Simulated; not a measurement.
Reactions of CH5BFIn, SMILES `[BH2][InH][CH2]F`.

Isolated molecules relaxed with PBE0-D4/def2-TZVP; ΔE leaves out vibrations. CBS: MP2 limit from def2 TZ/QZ plus the TZ coupled-cluster correction, frozen cores. This one scheme is used for every species. Double bonds are as drawn, so ΔE can hold a change between cis and trans. DFT in def2-TZVPP. Elements past krypton have def2 core potentials. For Br, In outer-core shells are correlated without core-valence functions, which leaves a few kJ/mol of doubt a bond. Scalar relativity is left out up to krypton. Each species was taken in one conformer, which may not be the lowest.

```
                                                                         reaction  B2PLYP (kJ/mol)  CCSD(T)/CBS(def2) (kJ/mol)
          `[BH2][InH][CH2]F` + `FC/C=C/[SiH3]` → `B/C=C/CF` + `F[CH2][InH][SiH3]`              -71                         -66
                `[BH2][InH][CH2]F` + `[AlH2][SH]` → `B[S][AlH2]` + `F[CH2][InH2]`              -91                         -87
     `[BH2][InH][CH2]F` + `F[SiH2]N[SiH3]` → `BN([SiH3])[SiH2]F` + `F[CH2][InH2]`             -127                        -125
     `[BH2][InH][CH2]F` + `N[SiH]([SiH3])S` → `BN[SiH]([SiH3])S` + `F[CH2][InH2]`             -155                        -150
   `[BH2][InH][CH2]F` + `[SiH3]N[SiH2]Cl` → `BN([SiH3])[SiH2]Cl` + `F[CH2][InH2]`             -129                        -127
`[BH2][InH][CH2]F` + `[AlH]1[SiH2][S]1` → `[BH2][Al]1[SiH2][S]1` + `F[CH2][InH2]`                7                          10
              `[BH2][InH][CH2]F` + `C[NH][ZnH]` → `B[N](C)[ZnH]` + `F[CH2][InH2]`             -174                        -169
                `[BH2][InH][CH2]F` + `[SiH3]CCBr` → `BCCBr` + `F[CH2][InH][SiH3]`              -50                         -48
```

Largest T1 diagnostic: 0.016, for `[BH2][Al]1[SiH2][S]1`.

Wall-clock times of runs on species here (5 to 13 atoms): PBE0-D4/def2-TZVPP single point (19 runs), 1.6 to 4.3 s each on 2 to 4 threads; PBE0-D4/def2-TZVP vibrational analysis (12 runs), 32 s to 2.8 min each on 2 to 4 threads, plus one NVIDIA H100 GPU for one of the runs. They ran on various AMD EPYC, Arm Neoverse and Intel Xeon processors (where recorded). Some hosts and some GPUs were shared, and the program was a development build.
